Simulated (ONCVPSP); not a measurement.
## beryllium (Be): ONCV pseudisation with PBE, scalar-relativistic reference atom.

The input file (ONCVPSP 4.0.1):

```
# ATOM AND REFERENCE CONFIGURATION
# atsym  z   nc   nv     iexc    psfile
  Be 4.00    1    1        4      upf
#
#   n    l    f
    1    0    2.00
    2    0    2.00
#
# PSEUDOPOTENTIAL AND OPTIMIZATION
# lmax
    2
#
#   l,   rc,      ep,       ncon, nbas, qcut
    0    1.45    0.00    4    8    4.00
    1    1.45    0.02    3    7    5.20
    2    1.50    0.43    4    7    7.50
#
# LOCAL POTENTIAL
# lloc, lpopt,  rc(5),   dvloc0
    0    5    1.45    0.00
#
# VANDERBILT-KLEINMAN-BYLANDER PROJECTORs
# l, nproj, debl
    0    0    1.80
    1    2    0.90
    2    2    0.70
#
# MODEL CORE CHARGE
# icmod, fcfact, rcfact
    0    0.00    0.00
#
# LOG DERIVATIVE ANALYSIS
# epsh1, epsh2, depsh
   -2.00    5.00    0.02
#
# OUTPUT GRID
# rlmax, drl
    6.00    0.01
#
# TEST CONFIGURATIONS
# ncnf
    4
# nvcnf
#   n    l    f
    1
    2    0    1.00
#
    1
    2    0    1.50
#
    2
    2    0    1.00
    2    1    1.00
#
    2
    2    0    0.00
    2    1    1.00
#
```

Command:

```bash
oncvpsp.x < Be.dat > Be.out
```

The program printed (shortened: citation, most of the input echo, consistency checks and plot data are left out):

```
ONCVPSP  (Optimized Norm-Conservinng Vanderbilt PSeudopotential)
scalar-relativistic version 4.0.1

#   n    l    f        energy (Ha)
    1    0    2.00    -3.9032592E+00
    2    0    2.00    -2.0615309E-01

Reference configufation results
  iterations    23
  all-electron total energy (Ha)   -1.46328711D+01

Begin loop to  construct optimized pseudo wave functions
and semi-local pseudopoentials for all angular momenta

Calculating optimized projector #   1

 for l=   0

    Fraction of norm inside rc  0.131104
    Optimizing pswf for qcut=   4.01 a_B^-1,  ecut=   8.03 Ha
    Residual kinetic energy error=  1.55D-04 Ha

    Energy error per electron        Cutoff
         Ha          eV             Ha
         0.01000     0.27211        3.02
         0.00100     0.02721        6.04
         0.00010     0.00272        8.99
         0.00001     0.00027       40.99

   Wellstate for l =  1  n =  2
     eigenvalue =   0.0200
     asymptotic potential =   0.5200
     half-point radius =  3.6172

   Wellstate for l =  1  n =  3
     eigenvalue =   0.9200
     asymptotic potential =   1.4200
     half-point radius =  3.6027

Calculating optimized projector #   1

 for l=   1

    Fraction of norm inside rc  0.233137
    Optimizing pswf for qcut=   5.19 a_B^-1,  ecut=  13.46 Ha
    Residual kinetic energy error=  4.44D-04 Ha

    Energy error per electron        Cutoff
         Ha          eV             Ha
         0.01000     0.27211        6.90
         0.00100     0.02721       11.70
         0.00010     0.00272       41.39
         0.00001     0.00027       92.54

Calculating optimized projector #   2

 for l=   1

    Fraction of norm inside rc  0.230492
    Optimizing pswf for qcut=   5.19 a_B^-1,  ecut=  13.46 Ha
    Residual kinetic energy error=  1.31D-03 Ha

    Energy error per electron        Cutoff
         Ha          eV             Ha
         0.01000     0.27211        9.26
         0.00100     0.02721       14.00
         0.00010     0.00272       29.10
         0.00001     0.00027      100.37

   Wellstate for l =  2  n =  3
     eigenvalue =   0.4300
     asymptotic potential =   0.9300
     half-point radius =  4.6843

   Wellstate for l =  2  n =  4
     eigenvalue =   1.1300
     asymptotic potential =   1.6300
     half-point radius =  4.8076

Calculating optimized projector #   1

 for l=   2

    Fraction of norm inside rc  0.023070
    Optimizing pswf for qcut=   7.51 a_B^-1,  ecut=  28.19 Ha
    Residual kinetic energy error=  2.41D-07 Ha

    Energy error per electron        Cutoff
         Ha          eV             Ha
         0.01000     0.27211        2.02
         0.00100     0.02721        4.41
         0.00010     0.00272       10.12
         0.00001     0.00027       17.98

Calculating optimized projector #   2

 for l=   2

    Fraction of norm inside rc  0.057263
    Optimizing pswf for qcut=   7.51 a_B^-1,  ecut=  28.19 Ha
    Residual kinetic energy error=  9.15D-07 Ha

    Energy error per electron        Cutoff
         Ha          eV             Ha
         0.01000     0.27211        3.58
         0.00100     0.02721        7.71
         0.00010     0.00272       15.18
         0.00001     0.00027       22.29

Construct Vanderbilt / Kleinmman-Bylander projectors

B matrix Hermiticity error, ll=   1
   1   2    1.9006E-05

  Orthonormal projector coefficients -4.4645E+00 -1.5117E+00

B matrix Hermiticity error, ll=   2
   1   2    2.1074E-06

  Orthonormal projector coefficients -3.1444E+00 -6.8782E-01

Pseudoatom total energy   -0.999177

Diagnostic tests using Vanderbilt-Kleinman-Bylander pseudopotentials
  1 or more projectors used as specified by nproj input data

   l    rcore       rmatch      e in        delta e   norm test  slope test

   0   1.4531180   1.4972378  -0.2061531  -0.0000000   1.0000023   1.0000009

   1   1.4531180   1.4972378   0.0200000  -0.0001404   1.0000212   1.0000212
   1   1.4531180   1.4972378   0.9200000  -0.0001009   1.0000273   1.0000273

   2   1.5062212   1.5519534   0.4300000   0.0000112   1.0000330   1.0000330
   2   1.5062212   1.5519534   1.1300000   0.0000212   1.0000436   1.0000436

 Testing for bound ghosts
   n   l    E NL Schr. Eq   E Basis Diag.   E Cutoff

   2   1       -0.074188        0.012498    104.31

 Testing for highly-localized positive-energy ghosts
       l    <radius>/rc     E Basis Diag.   E Cutoff

Test configuration 0

   n   l     f        eae           eps        diff
   1   0  2.0000   -3.90325919
   2   0  2.0000   -0.20615309   -0.20615311   -2.08D-08

    Total energies and differences
      AE_ref= -1.46328711D+01  AE_tst= -1.46328711D+01  dif=  0.00D+00
      PS_ref= -9.99177024D-01  PS_tst= -9.99177024D-01  dif= -3.11D-15
      PSP excitation error=  3.11D-15

Test configuration 1

   n   l     f        eae           eps        diff
   1   0  2.0000   -4.32864212
   2   0  1.0000   -0.50348368   -0.50225197    1.23D-03

    Total energies and differences
      AE_ref= -1.46328711D+01  AE_tst= -1.42818952D+01  dif=  3.51D-01
      PS_ref= -9.99177024D-01  PS_tst= -6.48575589D-01  dif=  3.51D-01
      PSP excitation error=  3.74D-04

Test configuration 2

   n   l     f        eae           eps        diff
   1   0  2.0000   -4.10095771
   2   0  1.5000   -0.34904321   -0.34877663    2.67D-04

    Total energies and differences
      AE_ref= -1.46328711D+01  AE_tst= -1.44946650D+01  dif=  1.38D-01
      PS_ref= -9.99177024D-01  PS_tst= -8.61020998D-01  dif=  1.38D-01
      PSP excitation error=  5.01D-05

Test configuration 3

   n   l     f        eae           eps        diff
   1   0  2.0000   -3.95544474
   2   0  1.0000   -0.22655532   -0.22654042    1.49D-05
   2   1  1.0000   -0.09315356   -0.09341569   -2.62D-04

    Total energies and differences
      AE_ref= -1.46328711D+01  AE_tst= -1.45001177D+01  dif=  1.33D-01
      PS_ref= -9.99177024D-01  PS_tst= -8.66611572D-01  dif=  1.33D-01
      PSP excitation error=  1.88D-04

Test configuration 4

psatom: WARNING lschvkbb convergence error n,l,iter=   2   1   2
ea(ii),et,emin,emax -6.370456E-01 -5.733411E-01 -5.733411E-01 -5.733411E-01
run_config: WARNING for fully non-local PS atom, stg. 2
 WARNING no output for configuration 5
```

The run took about 1.7 s on one core of a shared server CPU.
